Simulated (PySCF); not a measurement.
## `C=C/C=C/C=C/C=C/N`, C8H11N

Cartesian coordinates in Å; atom numbers follow the order of the lines, from 1:
```xyz
20

C    -4.854   -0.301    1.873
C    -3.841    0.358    1.283
C    -2.508   -0.165    1.095
C    -1.502    0.520    0.496
C    -0.169    0.028    0.295
C     0.819    0.739   -0.310
C     2.162    0.287   -0.526
C     3.107    1.047   -1.136
N     4.384    0.670   -1.437
H    -4.722   -1.315    2.262
H    -5.841    0.152    1.984
H    -4.018    1.373    0.907
H    -2.312   -1.179    1.464
H    -1.712    1.534    0.131
H     0.052   -0.984    0.655
H     0.578    1.750   -0.665
H     2.425   -0.720   -0.183
H     2.842    2.055   -1.477
H     4.746   -0.173   -1.010
H     5.071    1.392   -1.599
```

Computed, not measured: quadratic response CAM-B3LYP/aug-cc-pVDZ first hyperpolarisability, Taylor convention, gas phase in PySCF. Geometry: PBE0-D3(BJ)/def2-SVP.

(1) Give the tensor of the static β(0;0,0) in the axes of these coordinates.

## Answers

(1) In au, Taylor convention; rows are the first index (the induced dipole):
```csv
,xx,yy,zz,xy,xz,yz
x,+3263.0,-4.6,+397.3,+105.0,-1035.5,+2.4
y,+105.0,+11.2,-4.9,-4.6,+2.4,+2.0
z,-1035.5,+2.0,-183.5,+2.4,+397.3,-4.9
```
Norm of βᵢ = ⅓ Σⱼ (βᵢⱼⱼ + βⱼᵢⱼ + βⱼⱼᵢ): 3854.6 au, hyper-Rayleigh value 1582.4 au.

Time and hardware: the PySCF run behind this (20 atoms in its input) needed 89 s (wall time) on one thread of Arm Neoverse V2, with a peak memory of 1.3 GiB. The host was shared, so the time is rough.
